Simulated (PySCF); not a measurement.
AlF₂H₃OS, neutral, multiplicity 1.

```xyz
8

Al     0.4993     0.3509    -0.2242
F      0.0670     1.7324     0.6096
F      1.9529    -0.3328     0.2147
O     -0.1006     0.1291    -1.8098
H      0.4109     0.2572    -2.6093
S     -1.2795    -1.0895     0.7392
H     -1.9331    -0.0121     1.2319
H     -1.8723    -1.0046    -0.4763
```

Geometry optimised at PBE0-D3(BJ)/def2-SVP. The structure was generated by enumeration; whether it is a known compound was not checked. Other conformers were not sampled.

Calculation: PBE0/pcSseg-1 (PySCF). Non-relativistic, no solvent.

Computed absolute GIAO shielding of each atom: isotropic value and principal components (ppm):
| atom | σ(iso) | σ11 | σ22 | σ33 | span |
|---|---|---|---|---|---|
| Al1 | 500.7 | 436.8 | 519.6 | 545.6 | 108.8 |
| F2 | 349.8 | 297.4 | 320.5 | 431.4 | 133.9 |
| F3 | 361.1 | 320.3 | 327.5 | 435.6 | 115.3 |
| O4 | 313.5 | 283.6 | 304.8 | 352.1 | 68.5 |
| H5 | 30.3 | 22.0 | 23.1 | 45.9 | 23.8 |
| S6 | 681.7 | 577.8 | 659.8 | 807.5 | 229.7 |
| H7 | 28.4 | 22.2 | 24.6 | 38.5 | 16.3 |
| H8 | 27.7 | 20.5 | 25.1 | 37.6 | 17.1 |
